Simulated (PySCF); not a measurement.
Species: C₅H₈NO (charge -1).
Numbering: `[H]/[N:4]=[CH:3]\[C@:2]1([CH3:1])[CH2:5][C@@H:6]1[O-:7]` (hydrogens: H8, H9, H10 on C1; H11 on C3; H12 on N4; H13, H14 on C5; H15 on C6)

The geometry is computed with GFN2-xTB (gas phase).

**Question.** What internal coordinates does the optimisation give?

**Answer.** 
```tsv
bond	length (Å)	order
C1–C2	1.514	single
C2–C3	1.419	single
C3=N4	1.291	double
C2–C5	1.520	single
C5–C6	1.495	single
C6–O7	1.257	single
C2–C6	1.724	single
C1–H8, C1–H9, C1–H10	1.093	single
C3–H11	1.089	single
N4–H12	1.023	single
C5–H13	1.086	single
C5–H14	1.084	single
C6–H15	1.119	single
```

Bonds in one row agree within 0.01 Å and their mean is given. Orders are formal, as drawn. A selection of angles:
```tsv
angle	degrees
C2–C1–H8	111.2
H8–C1–H9	107.8
C1–C2–C3	118.3
C1–C2–C5	116.9
C1–C2–C6	114.7
C3–C2–C5	119.8
C3–C2–C6	116.8
C5–C2–C6	54.5
C2–C3–N4	130.2
C2–C3–H11	115.4
N4–C3–H11	114.3
C3–N4–H12	112.0
C2–C5–C6	69.7
C2–C5–H13	116.0
C2–C5–H14	115.4
C6–C5–H13	119.3
C6–C5–H14	116.6
H13–C5–H14	113.2
C5–C6–O7	126.9
C5–C6–H15	111.9
O7–C6–H15	118.0
C2–C6–C5	55.8
C2–C6–O7	124.4
C2–C6–H15	102.8
```

Torsions: C1–C2–C3–N4 -8° (synperiplanar); C1–C2–C5–C6 102° (anticlinal); C2–C5–C6–O7 110° (anticlinal); C1–C2–C6–C5 -106° (anticlinal); H12–N4–C3–C2 2° (synperiplanar).

Of the pairs four or more bonds apart, C1···H12 is among the closest relative to their van der Waals radii: 2.56 Å, 88 % of the sum of Bondi's values. C3 (imine carbon) is planar (angles 130.2°, 115.4° and 114.3°, sum 360.0°, 0.02 Å off the plane of its three neighbours). The 5 C–C bonds span 1.419 Å (C2–C3, drawn single) to 1.724 Å (C2–C6, drawn single), a spread of 0.305 Å. The 3-membered ring C2–C5–C6 has internal angles of 54.5° to 69.7°. N4 (imine nitrogen) is bent (angle 112.0°).

Point group: C1 (no symmetry element, even within 0.4 Å). Stationary, but not proved a minimum.

One conformer stands for the species.

Cost: the B3LYP/pcJ-1 indirect spin-spin coupling run behind this (15 atoms in its input) took 49 s (wall time) on one thread (processor not recorded).
